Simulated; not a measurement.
Gas-phase electronic energies from the program, PBE0-D4/def2-TZVP geometries. CCSD(T)/CBS is the MP2 limit (def2-TZVPP, def2-QZVPP) plus CCSD(T) − MP2 in def2-TZVPP, frozen cores. This one scheme is used for every species. DFT in def2-TZVPP. B3LYP here is the variant with VWN-RPA as its local correlation; programs differ in this. For As outer-core shells are correlated without core-valence functions, which leaves a few kJ/mol of doubt a bond. Scalar relativity is left out up to krypton. Each species was taken in one conformer, which may not be the lowest.

Consider the ligand exchange at the As–C bond: `NC([SiH3])[AsH2]` + CH₃SH → `CS[AsH2]` + `NC[SiH3]`.

CCSD(T)/CBS gives -40.0 kJ/mol.

Question: Another level gave -47.5 kJ/mol. Which?
A. CCSD(T)/def2-TZVPP
B. B3LYP-D4/def2-TZVPP
C. ωB97M-V/def2-TZVPP
D. HF/def2-TZVPP

Answer: B. B3LYP-D4 -47.5, CCSD(T)/def2-TZVPP -36.7, HF/def2-TZVPP -53.0, ωB97M-V -43.3 kJ/mol.

Largest T1 diagnostic among the species: 0.011.

The D4 term adds +6.0 kJ/mol with B3LYP and +3.3 kJ/mol with PBE0; it sums over pairs of atoms, weighted by their polarisabilities, and B3LYP, whose exchange is more repulsive, gets the larger term. In def2-TZVPP, CCSD(T) changes the Hartree–Fock value by +16.3 kJ/mol (the triples alone add +1.3 kJ/mol) and MP2 changes it by +16.6 kJ/mol.

CCSD(T)/CBS has its own doubt, a few kJ/mol and more with outer-core shells, so smaller differences from it don't rank the levels.

Wall-clock times of runs on species here (6 to 12 atoms): PBE0-D4/def2-TZVPP single point (4 runs), 0.35 to 4.1 s each; wB97M-V/def2-TZVPP single point (4 runs), 1.1 to 15 s each; MP2/def2-QZVPP single point (3 runs), 7.5 to 33 s each; PBE0-D4/def2-TZVP vibrational analysis (3 runs), 7.5 to 81 s each. They ran on 2 to 4 threads of various AMD EPYC, Arm Neoverse and Intel Xeon processors. The hosts were shared, so the times are rough. The program was a development build.
